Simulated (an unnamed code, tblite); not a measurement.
Compound nanocrystal family: gap (eV) at several levels, gas phase, relaxed structures; the unnamed code, xTB through tblite. The structures are stationary points that may keep the symmetry of their start.

| species | state | geometry | GFN1-xTB | GFN2-xTB | PBE-D4/def2-SVP | PBE-D4/def2-TZVP | r2SCAN-D4/def2-TZVP |
| --- | --- | --- | --- | --- | --- | --- | --- |
| B6N6H18, cut from wurtzite | singlet | r2SCAN-D4/def2-SVP | 6.42 | 8.94 | 5.10 | 4.62 | 5.58 |
| B9P9H24, cut from wurtzite | singlet | PBE-D4/def2-SVP | 4.90 | 4.22 | 4.38 | 4.15 | 4.58 |
| C6H22Si6, cut from zinc blende, rod | singlet | PBE-D4/def2-SVP | 5.61 | 5.01 | 6.30 | 6.09 | 6.68 |
| B7P7H20, cut from zinc blende | singlet | PBE-D4/def2-SVP | 4.23 | 2.96 | 3.97 | 3.85 | 4.25 |
| Ga6N6H18, cut from wurtzite | singlet | PBE-D4/def2-SVP | 5.58 | 5.00 | 5.02 | 4.76 | 5.53 |

Task: Estimate the column for PBE0-D4/def2-SVP.

Result: B6N6H18, cut from wurtzite 7.33; B9P9H24, cut from wurtzite 6.23; C6H22Si6, cut from zinc blende, rod 8.31; B7P7H20, cut from zinc blende 5.88; Ga6N6H18, cut from wurtzite 7.10.

Over the 5 species that have every level, the mean is 5.35 at GFN1-xTB, 5.23 at GFN2-xTB, 4.95 at PBE-D4/def2-SVP, 4.69 at PBE-D4/def2-TZVP, 5.32 at r2SCAN-D4/def2-TZVP, 6.97 at PBE0-D4/def2-SVP. Orbital gaps grow with the share of exact exchange and aren't one observable across functionals.

Hardware: 75 runs behind this (inputs of 30 to 42 atoms), on 1 to 2 threads of AMD EPYC 7R13, plus one NVIDIA H100 GPU for 35 of the runs. The unnamed code was a development build.
